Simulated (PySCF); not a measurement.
Highest occupied level (eV) of eight silicon and germanium compounds: PBE beside B3LYP, computed with PySCF for isolated molecules in the bases named; differences from unrounded values. The eight are the first of their class met in an unordered collection, after screening for sound electronic states; none was chosen by its value. Each molecule has one DFT geometry for both levels.

| molecule | basis | B3LYP | PBE | difference |
|---|---|---|---|---|
| C2H4FNOSi, SMILES O=C/N=C/[SiH2]F | def2-TZVP | -7.54 | -6.25 | 1.29 |
| C₃H₈Si₂, SMILES C=C1C[SiH2][SiH2]1 | def2-TZVP | -7.07 | -6.23 | 0.84 |
| C2H8N2Si, SMILES C=C[SiH](N)N | def2-TZVP | -6.80 | -5.62 | 1.18 |
| Si(CCH)2(H)(Me) (C₅H₆Si), SMILES C#C[SiH](C)C#C | def2-TZVP | -7.81 | -6.85 | 0.96 |
| chloro(ethenylsilyl)silane (C2H7ClSi2), SMILES C=C[SiH2][SiH2]Cl | def2-TZVP | -7.45 | -6.56 | 0.89 |
| Si(H)(Me)(NH2)2 (CH8N2Si), SMILES C[SiH](N)N | def2-TZVP | -6.57 | -5.37 | 1.20 |
| C3H7ClSi, SMILES C[SiH2]/C=C/Cl | def2-TZVP | -7.28 | -6.37 | 0.91 |
| FH6NOSi2, SMILES N[Si@@](O)(F)[SiH3] | def2-TZVP | -7.76 | -6.55 | 1.20 |

PBE lies below B3LYP in 0 and above it in 8 of the eight; the mean signed difference is 1.06 and the largest 1.29 eV.
